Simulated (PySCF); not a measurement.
Isomers of C3H6S. Isolated molecules, 0 K electronic values unless said otherwise. One relaxed conformer stands for each flexible species; it need not be the lowest. Strings in code marks are SMILES.

The S1–T1 gap (TDA) from two functionals at the same geometries (PBE0-D3(BJ)/def2-TZVP), both in PySCF: PBE-D3(BJ)/def2-TZVP and PBE0-D3(BJ)/def2-TZVP. Excitations are Tamm–Dancoff values on a coarser integration grid. The basis has no diffuse functions, so Rydberg states are missing or too high.

```
species                           PBE-D3(BJ)/def2-TZVP (eV)  PBE0-D3(BJ)/def2-TZVP (eV)
--------------------------------  -------------------------  --------------------------
`SC1CC1` (H–S–C–C torsion 37°)                         0.48                        0.55
`C(=S)(C)C`                                            0.50                        0.53
`C(=C\S)/C` (C–C–S–H torsion 0°)                       1.05                        1.36
`C/C=C\S` (C–C–S–H torsion 0°)                         1.24                        1.63
`CCC=S` (C–C–C–S torsion 120°)                         0.54                        0.57
`C(=C)(C)S` (C–C–S–H torsion 0°)                       0.99                        1.32
`C1CSC1`                                               0.52                        0.58
```

Over these rows, drawn at random from the members with no instability flagged (it was tested for open shells, ions and some series alone), PBE minus PBE0-D3(BJ): mean -0.18 eV, from -0.39 eV to -0.03 eV.
